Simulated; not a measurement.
Reactions of Ge$_{2}$H$_{8}$N$_{2}$O, SMILES `[NH2][GeH2][O][GeH2][NH2]`.

Gas-phase electronic energies from the program, PBE0-D4/def2-TZVP geometries. CCSD(T)/CBS adds triple-zeta CCSD(T) − MP2 to the extrapolated MP2 energy (def2 sets, frozen cores). This one scheme is used for every species. Functionals use def2-TZVPP. For Ge outer-core shells are correlated without core-valence functions, which leaves a few kJ/mol of doubt a bond. Scalar relativity is left out up to krypton. Each species was taken in one conformer, which may not be the lowest.

| reaction | ωB97X-V (kcal/mol) | PBE0-D4 (kcal/mol) | B2PLYP (kcal/mol) | r2SCAN-D4 (kcal/mol) | CCSD(T)/CBS(def2) (kcal/mol) |
| --- | --- | --- | --- | --- | --- |
| `[NH2][GeH2][O][GeH2][NH2]` + `BC` → `B[CH2][GeH2][NH2]` + `[NH2][GeH2][OH]` | 14.5 | 11.7 | 14.0 | 13.0 | 12.6 |
| `[NH2][GeH2][O][GeH2][NH2]` + `C=N` → `C=[N][GeH2][NH2]` + `[NH2][GeH2][OH]` | 13.1 | 12.0 | 12.2 | 12.4 | 12.7 |
| `[NH2][GeH2][O][GeH2][NH2]` + `[NH2][GeH2][NH2]` → `[NH2][GeH2][NH][GeH2][NH2]` + `[NH2][GeH2][OH]` | 8.9 | 8.0 | 9.0 | 9.0 | 8.0 |
| `[NH2][GeH2][O][GeH2][NH2]` + H–F → `[NH2][GeH2][F]` + `[NH2][GeH2][OH]` | -5.2 | -4.1 | -5.8 | -5.3 | -2.7 |
| `[NH2][GeH2][O][GeH2][NH2]` + `BCBF` → `B[CH2][GeH2][NH2]` + `[NH2][GeH2][O]BF` | -19.8 | -21.6 | -21.4 | -21.1 | -21.2 |
| `[NH2][GeH2][O][GeH2][NH2]` + NH₃ → `[NH2][GeH2][NH2]` + `[NH2][GeH2][OH]` | 12.7 | 12.0 | 12.2 | 12.6 | 12.5 |

Largest T1 diagnostic: 0.013, for `BCBF`.

Wall times of runs on species here (2 to 14 atoms): PBE0-D4/def2-TZVPP single point (13 runs), 0.15 to 9.5 s each on 2 to 4 threads, plus one NVIDIA H100 GPU for 2 of the runs; PBE0-D4/def2-TZVP vibrational analysis (9 runs), 1.2 s to 2.2 min each on 2 to 4 threads. They ran on various AMD EPYC and Arm Neoverse processors (where recorded). Some hosts and some GPUs were shared, and the program was a development build.
